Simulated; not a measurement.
Program: an electronic-structure code. Geometries: PBE0-D4/def2-TZVP. ΔE: electronic, gas phase. CBS: MP2 limit from def2 TZ/QZ plus the TZ coupled-cluster correction, frozen cores. DFT in def2-TZVPP. B3LYP here is the variant with VWN-RPA as its local correlation; programs differ in this. Each species was taken in one conformer, which may not be the lowest.

`BN(C)CN` → `CNB(C)N`  (isomerisation)

`BN(C)CN`:

Cartesian coordinates in Å:
```
B 0.547 1.333 -0.601
N -0.212 0.236 -0.234
C -1.576 0.046 -0.677
C 0.225 -0.869 0.631
N 1.551 -0.818 1.146
H 0.048 2.155 -1.315
H 1.672 1.456 -0.215
H -1.677 -0.889 -1.241
H -1.877 0.874 -1.315
H -2.261 -0.009 0.177
H 0.104 -1.800 0.062
H -0.477 -0.927 1.472
H 2.236 -0.800 0.401
H 1.697 0.010 1.708
```

`CNB(C)N`:

Cartesian coordinates in Å:
```
C -1.059 0.692 1.466
N -1.035 0.122 0.145
B 0.107 -0.264 -0.598
C 1.565 -0.091 -0.008
N -0.058 -0.815 -1.895
H -1.603 0.062 2.181
H -1.520 1.687 1.481
H -0.040 0.801 1.838
H -1.948 -0.002 -0.260
H 1.693 -0.654 0.922
H 1.784 0.955 0.228
H 2.336 -0.434 -0.702
H -0.945 -0.958 -2.343
H 0.724 -1.101 -2.454
```

```csv
level,ΔE (eV),difference from CCSD(T)/CBS
PBE-D4,-2.07,0.05
r2SCAN-D4,-2.17,-0.05
PBE0-D4,-2.13,-0.01
ωB97X-V,-2.08,0.04
ωB97M-V,-2.15,-0.03
B2PLYP,-2.14,-0.02
r2SCAN,-2.17,-0.05
B3LYP,-2.15,-0.03
HF/def2-TZVPP,-2.18,-0.06
MP2/def2-TZVPP,-2.13,-0.01
SCS-MP2/def2-TZVPP,-2.08,0.04
CCSD/def2-TZVPP,-2.11,0.01
HF/def2-QZVPP,-2.19,-0.07
MP2/def2-QZVPP,-2.16,-0.04
MP2/CBS(def2),-2.18,-0.06
CCSD/CBS(def2),-2.16,-0.04
CCSD(T)/CBS,-2.12,0
```

Largest T1 diagnostic among the species: 0.012.

In def2-TZVPP, CCSD(T) changes the Hartree–Fock value by +0.11 eV (the triples alone add +0.03 eV) and MP2 changes it by +0.05 eV. From PBE to PBE0 (25 % exact exchange), in def2-TZVPP and without D4, ΔE moves by −0.06 eV.

CCSD(T)/CBS has its own doubt, a few kJ/mol and more with outer-core shells, so smaller differences from it don't rank the levels.

Wall times of runs on species here (14 atoms): PBE-D4/def2-TZVPP single point (2 runs), 1.2 to 2.9 s each; PBE0-D4/def2-TZVPP single point (2 runs), 1.2 to 3.1 s each; wB97X-V/def2-TZVPP single point (2 runs), 3 to 8.5 s each; wB97M-V/def2-TZVPP single point (2 runs), 4 to 12 s each; MP2/def2-QZVPP single point (2 runs), 11 to 29 s each; CCSD(T)/def2-TZVPP single point (2 runs), 77 s to 3.6 min each. They ran on 4 threads of AMD EPYC 9R45 or Arm Neoverse V1. The hosts were shared, so the times are rough. The program was a development build.
